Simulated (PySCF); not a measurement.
CH$_{3}$Si, doublet, at a GFN2-xTB geometry; WB97X/6-31G*, TDA run with PySCF.

Starting point, a job that works:

Input for PySCF:
```python
from pyscf import gto, scf, dft, tdscf

mol = gto.Mole()
mol.atom = '''
    C    -1.13003309   -0.01434988   -0.00837063
    Si    0.81254605    0.01031823    0.00601887
    H    -1.51805458   -0.63051020   -0.82150666
    H    -1.54368490    0.98770862   -0.13555297
    H    -1.53370667   -0.41555432    0.92301921
'''
mol.basis = '6-31g*'
mol.spin = 1
mol.verbose = 4
mol.build()

mf = dft.UKS(mol)
mf.xc = 'wb97x'
mf.kernel()
td = mf.TDA()
td.nstates = 5
td.kernel()
td.analyze()
```

It converges to -329.27104 Eh.

Edit:
```diff
 td.nstates = 5
+td.analyze()
 td.kernel()
-td.analyze()
```

Q: Predict the outcome of the edited job.

A: td.analyze() was called ahead of td.kernel(). The run stops with an error: `TypeError: unsupported operand type(s) for *: 'NoneType' and 'float'`.

Edit:
```diff
 mf.xc = 'wb97x'
+mf.max_cycle = 2
 mf.kernel()
```

Q: What does the program do after this edit?

A: The response ran on an unconverged SCF. The run doesn't converge: `WARN: Ground state SCF is not converged`.

Edit:
```diff
 td.nstates = 5
+td.max_cycle = 1
 td.kernel()
```

Q: What does the program do after this edit?

A: td.max_cycle is too small. The run doesn't converge: `TD-SCF states [0, 1, 2, 3, 4] not converged.`.

Edit:
```diff
 '''
-mol.basis = '6-31g*'
+mol.basis = 'sto-3g'
 mol.spin = 1
```

Q: Predict the outcome of the edited job.

A: A minimal basis was used for excited states. The run ends without an error and gives excitation energies of 3.11, 4.81, 5.34, 8.05, 9.16 eV, where the 6-31G* input gives 2.24, 3.46, 3.58, 4.76, 6.68 eV. Both lists miss the lowest excitation, near zero, which moves the unpaired electron between the two nearly degenerate Si p orbitals perpendicular to the C–Si bond.
